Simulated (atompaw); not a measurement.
# Pseudopotential generation for Ag (Z = 47): PAW (atompaw), LDA (PW92), scalar-relativistic.

silver (Ag), PAW, made with atompaw 4.2.0.5 (LDA (PW92), scalar-relativistic). Core [Kr], reference 4d10 5s1 5p0. Waves: 5s (bound): rc 2.30 bohr; 5s channel at 0.8 Ry: rc 3.00 bohr; 5p (bound, empty): rc 3.00 bohr; 5p channel at 0.25 Ry: rc 3.00 bohr; 4d (bound): rc 3.00 bohr; 4d channel at 3.15 Ry: rc 3.00 bohr. Local part: troulliermartins scheme with l = 3 at 0 Ry, radius 2.40 bohr. Core correction: smooth core density matched at 2.20 bohr. Augmentation charge: sinc compensation charge, radius 2.80 bohr; PAW radius 3.00 bohr; waves and projectors: modrrkj vanderbiltortho.

(1) Is a potential produced?

Answers

(1) No. atompaw 4.2.0.5 stopped with "atompaw: The overlap operator has at least one negative eigenvalue!": the overlap operator built from these waves and projectors is not positive definite.

The atompaw run behind this lasted 2.4 s of wall time on one thread (processor not recorded).
